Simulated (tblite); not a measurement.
Species: C6H12O.
Atom-mapped SMILES: `[CH3:1][O:2]/[CH:3]=[CH:4]\[CH:5]([CH3:6])[CH3:7]` (hydrogens: H8, H9, H10 on C1; H11 on C3; H12 on C4; H13 on C5; H14, H15, H16 on C6; H17, H18, H19 on C7)

Computed with GFN2-xTB (tblite), gas phase: Langevin dynamics at 300 K from the optimised GFN2-xTB geometry, time step 0.5 fs, friction 0.01 fs⁻¹, 2000 steps.

Start geometry:
```
atom  x, y, z in Å
C1      3.249    0.285   -0.264
O2      1.851    0.224   -0.389
C3      1.211   -0.547    0.541
C4     -0.109   -0.620    0.631
C5     -1.070    0.142   -0.232
C6     -2.021   -0.821   -0.945
C7     -1.860    1.134    0.625
H8      3.610    0.854   -1.120
H9      3.699   -0.713   -0.277
H10     3.545    0.796    0.660
H11     1.857   -1.114    1.204
H12    -0.539   -1.263    1.384
H13    -0.494    0.696   -0.978
H14    -2.605   -1.383   -0.220
H15    -2.706   -0.272   -1.588
H16    -1.462   -1.524   -1.558
H17    -2.549    1.707    0.009
H18    -1.184    1.825    1.124
H19    -2.433    0.604    1.385
```

The statistics below take the 31 frames saved every 25 fs from 250 to 1000 fs; their kinetic temperature (all 3N coordinates) averages 296 K.

Question: Give the mean, spread and extremes of the bond lengths.

Answer: 
| bond | start (Å) | mean (Å) | standard deviation (Å) | shortest (Å) | longest (Å) |
| --- | --- | --- | --- | --- | --- |
| C1–O2 | 1.404 | 1.410 | 0.026 | 1.355 | 1.458 |
| O2–C3 | 1.366 | 1.372 | 0.022 | 1.339 | 1.426 |
| C3=C4 | 1.326 | 1.329 | 0.013 | 1.303 | 1.360 |
| C4–C5 | 1.500 | 1.509 | 0.025 | 1.445 | 1.556 |
| C5–C6 | 1.529 | 1.532 | 0.038 | 1.454 | 1.606 |
| C5–C7 | 1.531 | 1.536 | 0.026 | 1.487 | 1.612 |
| C1–H8 | 1.089 | 1.097 | 0.030 | 1.022 | 1.180 |
| C1–H9 | 1.096 | 1.097 | 0.033 | 1.041 | 1.178 |
| C1–H10 | 1.096 | 1.102 | 0.036 | 1.049 | 1.180 |
| C3–H11 | 1.085 | 1.095 | 0.025 | 1.038 | 1.157 |
| C4–H12 | 1.079 | 1.084 | 0.024 | 1.037 | 1.126 |
| C5–H13 | 1.093 | 1.100 | 0.040 | 1.011 | 1.172 |
| C6–H14 | 1.088 | 1.094 | 0.028 | 1.042 | 1.159 |
| C6–H15 | 1.088 | 1.094 | 0.033 | 1.020 | 1.171 |
| C6–H16 | 1.088 | 1.090 | 0.026 | 1.042 | 1.148 |
| C7–H17 | 1.088 | 1.090 | 0.030 | 1.029 | 1.162 |
| C7–H18 | 1.088 | 1.088 | 0.028 | 1.043 | 1.148 |
| C7–H19 | 1.088 | 1.092 | 0.028 | 1.038 | 1.153 |

Question: Follow the torsions C1–O2–C3–C4 and C3–C4–C5–C6 through every second one of these frames.

Answer: 
| t (fs) | C1–O2–C3–C4 (°) | C3–C4–C5–C6 (°) |
| --- | --- | --- |
| 250 | 165 | 117 |
| 300 | 167 | 99 |
| 350 | 176 | 101 |
| 400 | -170 | 112 |
| 450 | -153 | 128 |
| 500 | -152 | 128 |
| 550 | -158 | 123 |
| 600 | -158 | 139 |
| 650 | -152 | 145 |
| 700 | -166 | 137 |
| 750 | -171 | 140 |
| 800 | -175 | 154 |
| 850 | -177 | 155 |
| 900 | -176 | 158 |
| 950 | 174 | 145 |
| 1000 | -176 | 154 |

Largest departure from the start value over all these frames: C1–O2–C3–C4 38° (start 174°), C3–C4–C5–C6 35° (start 123°).

Question: How widely does the potential energy scatter, against a harmonic estimate?

Answer: Mean 0.62 eV above the start, standard deviation 0.093 eV, range 0.43 to 0.84 eV. For 51 classical harmonic modes at 300 K the canonical values are 51kT/2 = 0.66 eV and kT·√(51/2) = 0.131 eV.

The run is classical and short, so these are rough statistics of one trajectory.

The cost below is that of the whole dynamics run. The run took 10 s of wall time on one thread, INTEL XEON PLATINUM 8581C at 2.10 GHz (x86_64), shared host with 80 logical CPUs at a one-minute load of 9.9, and the process peaked at 0.18 GiB of memory.

Hardware: one thread of Intel Xeon Platinum 8581C. The machine was shared with other jobs.
